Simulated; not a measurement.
Calculation: PBE0-D3(BJ)/def2-TZVP. In this run the bonds changed from the drawn structure [SiH]1=[SiH][SiH]=[SiH]1. No frequencies were computed at this level; a stability line speaks of the orbitals, not of the geometry.

Input:
```yaml
crystal:
  periodic: [false, false, false]
  atoms:
    - { symbol: Si, position_ang: [-0.491759, 1.402484, -0.103283] }
    - { symbol: Si, position_ang: [-1.55449, -0.476252, 0.717096] }
    - { symbol: Si, position_ang: [0.496743, -1.392857, 0.181316] }
    - { symbol: Si, position_ang: [1.629561, 0.612721, 0.358003] }
    - { symbol: H, position_ang: [-0.985612, 2.783782, -0.295111] }
    - { symbol: H, position_ang: [-2.554816, -0.932095, -0.281732] }
    - { symbol: H, position_ang: [0.984001, -2.786703, 0.273222] }
    - { symbol: H, position_ang: [2.476372, 0.78892, -0.849511] }
basis:
  gaussian: { orbitals: def2-tzvp }
hamiltonian:
  xc: pbe0
  dispersion: d3bj
relax:
  max_steps: 150
```

Output:

```
[...]
relax step   3: F+E_penalty+E_count = -31560.45903572 eV  Δ(F+E_penalty+E_count) = -1.973e-1 eV  max|allowed force component| = 4.520e-1 eV/Å  Δτ_max = 0.1963 Å  (32 SCF iters, accepted)
these checks for a lower state are left out or cut short: starts, cluster_reference, orbital_swaps, neighbouring_geometries, increment
1248 factors; their error is unknown
mean field -31560.31315071 eV, -1159.8201159402 hartree, gradient 1.3e-5 eV, S^2 0.000000; 0 other end points of the search recorded, 0 dependent functions left out
reference -31560.31318454 eV, -1159.8201171834 hartree; 30, 30 occupied and 142, 142 virtual orbitals, 1248 factors
relax step   4: F+E_penalty+E_count = -31560.59703404 eV  Δ(F+E_penalty+E_count) = -1.380e-1 eV  max|allowed force component| = 6.136e-1 eV/Å  Δτ_max = 0.1930 Å  (32 SCF iters, accepted)
these checks for a lower state are left out or cut short: starts, cluster_reference, orbital_swaps, neighbouring_geometries, increment
1248 factors; their error is unknown
mean field -31560.44338693 eV, -1159.8249020326 hartree, gradient 1.4e-5 eV, S^2 0.000000; 0 other end points of the search recorded, 0 dependent functions left out
reference -31560.44342115 eV, -1159.8249032905 hartree; 30, 30 occupied and 142, 142 virtual orbitals, 1248 factors
relax step   5: F+E_penalty+E_count = -31560.72624411 eV  Δ(F+E_penalty+E_count) = -1.292e-1 eV  max|allowed force component| = 5.825e-1 eV/Å  Δτ_max = 0.2000 Å  (32 SCF iters, accepted)
these checks for a lower state are left out or cut short: starts, cluster_reference, orbital_swaps, neighbouring_geometries, increment
1248 factors; their error is unknown
mean field -31560.50826148 eV, -1159.8272861285 hartree, gradient 1.5e-5 eV, S^2 0.000000; 0 other end points of the search recorded, 0 dependent functions left out
reference -31560.50829523 eV, -1159.8272873690 hartree; 30, 30 occupied and 142, 142 virtual orbitals, 1248 factors
relax step   6: F+E_penalty+E_count = -31560.79131278 eV  Δ(F+E_penalty+E_count) = -6.507e-2 eV  max|allowed force component| = 3.152e-1 eV/Å  Δτ_max = 0.1935 Å  (32 SCF iters, accepted)
these checks for a lower state are left out or cut short: starts, cluster_reference, orbital_swaps, neighbouring_geometries, increment
1248 factors; their error is unknown
mean field evaluation 64: about -31560.3773 eV, gradient 9.9e-1 eV
mean field -31560.51062798 eV, -1159.8273730959 hartree, gradient 1.3e-5 eV, S^2 0.000000; 0 other end points of the search recorded, 0 dependent functions left out
reference -31560.51066171 eV, -1159.8273743353 hartree; 30, 30 occupied and 142, 142 virtual orbitals, 1248 factors
relax step   7: F+E_penalty+E_count = -31560.79372428 eV  Δ(F+E_penalty+E_count) = -2.411e-3 eV  max|allowed force component| = 2.107e-1 eV/Å  Δτ_max = 0.0139 Å  (32 SCF iters, accepted)
these checks for a lower state are left out or cut short: starts, cluster_reference, orbital_swaps, neighbouring_geometries, increment
1248 factors; their error is unknown
mean field -31560.52052737 eV, -1159.8277368918 hartree, gradient 2.4e-5 eV, S^2 0.000000; 0 other end points of the search recorded, 0 dependent functions left out
reference -31560.52056092 eV, -1159.8277381245 hartree; 30, 30 occupied and 142, 142 virtual orbitals, 1248 factors
relax step   8: F+E_penalty+E_count = -31560.80427901 eV  Δ(F+E_penalty+E_count) = -1.055e-2 eV  max|allowed force component| = 1.083e-1 eV/Å  Δτ_max = 0.0800 Å  (31 SCF iters, accepted)
these checks for a lower state are left out or cut short: starts, cluster_reference, orbital_swaps, neighbouring_geometries, increment
1248 factors; their error is unknown
mean field -31560.52208055 eV, -1159.8277939699 hartree, gradient 1.3e-5 eV, S^2 0.000000; 0 other end points of the search recorded, 0 dependent functions left out
reference -31560.52211418 eV, -1159.8277952059 hartree; 30, 30 occupied and 142, 142 virtual orbitals, 1248 factors
relax step   9: F+E_penalty+E_count = -31560.80560113 eV  Δ(F+E_penalty+E_count) = -1.322e-3 eV  max|allowed force component| = 3.466e-2 eV/Å  Δτ_max = 0.0143 Å  (32 SCF iters, accepted)
these checks for a lower state are left out or cut short: starts, cluster_reference, orbital_swaps, neighbouring_geometries, increment
1248 factors; their error is unknown
mean field -31560.52210471 eV, -1159.8277948578 hartree, gradient 1.2e-5 eV, S^2 0.000000; 0 other end points of the search recorded, 0 dependent functions left out
reference -31560.52213830 eV, -1159.8277960923 hartree; 30, 30 occupied and 142, 142 virtual orbitals, 1248 factors
relax step  10: F+E_penalty+E_count = -31560.80582009 eV  Δ(F+E_penalty+E_count) = -2.190e-4 eV  max|allowed force component| = 2.156e-2 eV/Å  Δτ_max = 0.0119 Å  (33 SCF iters, accepted)
these checks for a lower state are left out or cut short: starts, cluster_reference, orbital_swaps, neighbouring_geometries, increment
1248 factors; their error is unknown
mean field evaluation 96: about -31560.5226 eV, gradient 1.1e-4 eV
mean field -31560.52262420 eV, -1159.8278139489 hartree, gradient 8.6e-6 eV, S^2 0.000000; 0 other end points of the search recorded, 0 dependent functions left out
reference -31560.52265777 eV, -1159.8278151825 hartree; 30, 30 occupied and 142, 142 virtual orbitals, 1248 factors
relax step  11: F+E_penalty+E_count = -31560.80632587 eV  Δ(F+E_penalty+E_count) = -5.058e-4 eV  max|allowed force component| = 5.431e-2 eV/Å  Δτ_max = 0.0141 Å  (33 SCF iters, accepted)
these checks for a lower state are left out or cut short: starts, cluster_reference, orbital_swaps, neighbouring_geometries, increment
1248 factors; their error is unknown
mean field -31560.52426332 eV, -1159.8278741852 hartree, gradient 2.0e-5 eV, S^2 0.000000; 0 other end points of the search recorded, 0 dependent functions left out
reference -31560.52429682 eV, -1159.8278754164 hartree; 30, 30 occupied and 142, 142 virtual orbitals, 1248 factors
relax step  12: F+E_penalty+E_count = -31560.80793770 eV  Δ(F+E_penalty+E_count) = -1.612e-3 eV  max|allowed force component| = 1.072e-1 eV/Å  Δτ_max = 0.0212 Å  (32 SCF iters, accepted)
these checks for a lower state are left out or cut short: starts, cluster_reference, orbital_swaps, neighbouring_geometries, increment
1248 factors; their error is unknown
mean field -31560.52821967 eV, -1159.8280195786 hartree, gradient 1.8e-5 eV, S^2 0.000000; 0 other end points of the search recorded, 0 dependent functions left out
reference -31560.52825316 eV, -1159.8280208091 hartree; 30, 30 occupied and 142, 142 virtual orbitals, 1248 factors
relax step  13: F+E_penalty+E_count = -31560.81176096 eV  Δ(F+E_penalty+E_count) = -3.823e-3 eV  max|allowed force component| = 1.251e-1 eV/Å  Δτ_max = 0.0280 Å  (32 SCF iters, accepted)
these checks for a lower state are left out or cut short: starts, cluster_reference, orbital_swaps, neighbouring_geometries, increment
1248 factors; their error is unknown
mean field -31560.53822681 eV, -1159.8283873340 hartree, gradient 2.4e-5 eV, S^2 0.000000; 0 other end points of the search recorded, 0 dependent functions left out
reference -31560.53826034 eV, -1159.8283885664 hartree; 30, 30 occupied and 142, 142 virtual orbitals, 1248 factors
relax step  14: F+E_penalty+E_count = -31560.82171557 eV  Δ(F+E_penalty+E_count) = -9.955e-3 eV  max|allowed force component| = 1.667e-1 eV/Å  Δτ_max = 0.0539 Å  (33 SCF iters, accepted)
these checks for a lower state are left out or cut short: starts, cluster_reference, orbital_swaps, neighbouring_geometries, increment
1248 factors; their error is unknown
mean field -31560.58245637 eV, -1159.8300127406 hartree, gradient 2.6e-5 eV, S^2 0.000000; 0 other end points of the search recorded, 0 dependent functions left out
reference -31560.58249031 eV, -1159.8300139878 hartree; 30, 30 occupied and 142, 142 virtual orbitals, 1248 factors
relax step  15: F+E_penalty+E_count = -31560.86549107 eV  Δ(F+E_penalty+E_count) = -4.378e-2 eV  max|allowed force component| = 1.710e-1 eV/Å  Δτ_max = 0.1506 Å  (33 SCF iters, accepted)
these checks for a lower state are left out or cut short: starts, cluster_reference, orbital_swaps, neighbouring_geometries, increment
1248 factors; their error is unknown
mean field evaluation 128: about -31560.4630 eV, gradient 3.1e-2 eV
mean field -31560.59468992 eV, -1159.8304623150 hartree, gradient 2.1e-5 eV, S^2 0.000000; 0 other end points of the search recorded, 0 dependent functions left out
reference -31560.59472390 eV, -1159.8304635638 hartree; 30, 30 occupied and 142, 142 virtual orbitals, 1248 factors
relax step  16: F+E_penalty+E_count = -31560.87839093 eV  Δ(F+E_penalty+E_count) = -1.290e-2 eV  max|allowed force component| = 1.448e-1 eV/Å  Δτ_max = 0.0740 Å  (33 SCF iters, accepted)
these checks for a lower state are left out or cut short: starts, cluster_reference, orbital_swaps, neighbouring_geometries, increment
1248 factors; their error is unknown
mean field -31560.60318791 eV, -1159.8307746107 hartree, gradient 1.3e-5 eV, S^2 0.000000; 0 other end points of the search recorded, 0 dependent functions left out
reference -31560.60322173 eV, -1159.8307758535 hartree; 30, 30 occupied and 142, 142 virtual orbitals, 1248 factors
relax step  17: F+E_penalty+E_count = -31560.88715433 eV  Δ(F+E_penalty+E_count) = -8.763e-3 eV  max|allowed force component| = 8.454e-2 eV/Å  Δτ_max = 0.0679 Å  (34 SCF iters, accepted)
these checks for a lower state are left out or cut short: starts, cluster_reference, orbital_swaps, neighbouring_geometries, increment
1248 factors; their error is unknown
mean field -31560.59228173 eV, -1159.8303738159 hartree, gradient 1.6e-5 eV, S^2 0.000000; 0 other end points of the search recorded, 0 dependent functions left out
reference -31560.59231607 eV, -1159.8303750778 hartree; 30, 30 occupied and 142, 142 virtual orbitals, 1248 factors
relax step  18: F+E_penalty+E_count = -31560.87486017 eV  Δ(F+E_penalty+E_count) = +1.229e-2 eV  max|allowed force component| = 3.004e-1 eV/Å  Δτ_max = 0.1034 Å  (32 SCF iters, rejected (line search))
these checks for a lower state are left out or cut short: starts, cluster_reference, orbital_swaps, neighbouring_geometries, increment
1248 factors; their error is unknown
mean field -31560.60534867 eV, -1159.8308540170 hartree, gradient 1.0e-5 eV, S^2 0.000000; 0 other end points of the search recorded, 0 dependent functions left out
reference -31560.60538261 eV, -1159.8308552643 hartree; 30, 30 occupied and 142, 142 virtual orbitals, 1248 factors
relax step  19: F+E_penalty+E_count = -31560.88886916 eV  Δ(F+E_penalty+E_count) = -1.715e-3 eV  max|allowed force component| = 7.901e-2 eV/Å  Δτ_max = 0.0517 Å  (32 SCF iters, accepted)
these checks for a lower state are left out or cut short: starts, cluster_reference, orbital_swaps, neighbouring_geometries, increment
1248 factors; their error is unknown
mean field evaluation 160: about -31560.6074 eV, gradient 7.3e-6 eV
mean field -31560.60735336 eV, -1159.8309276882 hartree, gradient 7.3e-6 eV, S^2 0.000000; 0 other end points of the search recorded, 0 dependent functions left out
reference -31560.60738734 eV, -1159.8309289367 hartree; 30, 30 occupied and 142, 142 virtual orbitals, 1248 factors
relax step  20: F+E_penalty+E_count = -31560.89074326 eV  Δ(F+E_penalty+E_count) = -1.874e-3 eV  max|allowed force component| = 2.623e-2 eV/Å  Δτ_max = 0.0455 Å  (33 SCF iters, accepted)
these checks for a lower state are left out or cut short: starts, cluster_reference, orbital_swaps, neighbouring_geometries, increment
1248 factors; their error is unknown
mean field -31560.60624391 eV, -1159.8308869165 hartree, gradient 2.3e-5 eV, S^2 0.000000; 0 other end points of the search recorded, 0 dependent functions left out
reference -31560.60627790 eV, -1159.8308881654 hartree; 30, 30 occupied and 142, 142 virtual orbitals, 1248 factors
relax step  21: F+E_penalty+E_count = -31560.88976174 eV  Δ(F+E_penalty+E_count) = +9.815e-4 eV  max|allowed force component| = 8.477e-2 eV/Å  Δτ_max = 0.0212 Å  (31 SCF iters, rejected (line search))
these checks for a lower state are left out or cut short: starts, cluster_reference, orbital_swaps, neighbouring_geometries, increment
1248 factors; their error is unknown
mean field -31560.60766352 eV, -1159.8309390860 hartree, gradient 2.3e-5 eV, S^2 0.000000; 0 other end points of the search recorded, 0 dependent functions left out
reference -31560.60769752 eV, -1159.8309403357 hartree; 30, 30 occupied and 142, 142 virtual orbitals, 1248 factors
relax step  22: F+E_penalty+E_count = -31560.89101176 eV  Δ(F+E_penalty+E_count) = -2.685e-4 eV  max|allowed force component| = 4.450e-3 eV/Å  Δτ_max = 0.0103 Å  (32 SCF iters, accepted)
1248 factors; their error is unknown
mean field evaluation 192: about -31560.6077 eV, gradient 2.0e-4 eV
mean field -31560.60766352 eV, -1159.8309390860 hartree, gradient 2.3e-5 eV, S^2 0.000000; 1 other end points of the search recorded, 0 dependent functions left out
reference -31560.60769752 eV, -1159.8309403357 hartree; 30, 30 occupied and 142, 142 virtual orbitals, 1248 factors
Total energy: -31560.89104576 eV, -1159.8413531914 hartree
Atom 0 at    -0.314447     1.201403    -0.006638 Å, force    -0.000607     0.003342    -0.001046 eV/Å
Atom 1 at    -1.565973    -0.482571     0.696464 Å, force    -0.000807     0.000945    -0.001491 eV/Å
Atom 2 at     0.503125    -1.112215     0.229679 Å, force     0.004450    -0.002990    -0.003427 eV/Å
Atom 3 at     1.807808     0.727791     0.870757 Å, force    -0.002239     0.000123     0.000316 eV/Å
Atom 4 at    -0.736574     2.195005    -1.036142 Å, force     0.000671    -0.000055     0.000691 eV/Å
Atom 5 at    -2.923541    -0.995292     0.374699 Å, force     0.001810     0.000547     0.001982 eV/Å
Atom 6 at     0.858711    -2.316279    -0.575981 Å, force    -0.000060    -0.000186     0.001289 eV/Å
Atom 7 at     2.370891     0.782159    -0.552838 Å, force    -0.003217    -0.001726     0.001686 eV/Å
Dipole moment:    -0.386431    -0.152569    -0.155729 e Å
```

Cost: around 2.7 core-minutes (rough).
